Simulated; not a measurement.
Exchange energies: the exact (Fock) value of the Kohn-Sham orbitals and density-functional approximations, in hartree. Species: Hs2+ [Rn] 5f14 6d5 7s1; Mn [Ar] 3d5 4s2; Cs [Xe] 6s1; Ti4+ [Ar]; S+ [Ne] 3s2 3p3. All-electron calculation, non-relativistic Kohn-Sham, exchange-only B88, spin-polarised, spherical densities, point nucleus. Program: a radial shooting solver on a logarithmic mesh with Libxc functionals. Every spin shell is full or empty, so the densities are truly spherical. Functionals are evaluated on that one density, not self-consistently.

functional      Hs2+        Mn        Cs      Ti4+        S+
exact       -560.952  -50.8485  -184.005  -39.6650  -24.7478
LDA          -542.30   -47.591   -175.38   -36.776   -22.777
B88          -561.15   -50.979   -184.03   -39.659   -24.746
revPBE       -559.41   -50.865   -183.44   -39.583   -24.718
PW91         -561.06   -50.948   -183.98   -39.615   -24.717
PW86         -558.16   -51.108   -183.56   -39.795   -24.873
WC           -557.81   -50.334   -182.47   -39.095   -24.353
G96          -563.56   -51.064   -184.64   -39.722   -24.766
APBE         -561.91   -51.227   -184.52   -39.862   -24.896
TPSS         -558.11   -50.987   -183.39   -39.715   -24.801
SCAN         -560.74   -51.056   -184.26   -39.782   -24.817
TASK         -551.90   -49.465   -179.94   -38.529   -24.011

Time and hardware: 5 timed runs behind this needed 0.18 to 0.51 s of wall time each (median 0.23 s), on one thread (processor not recorded).
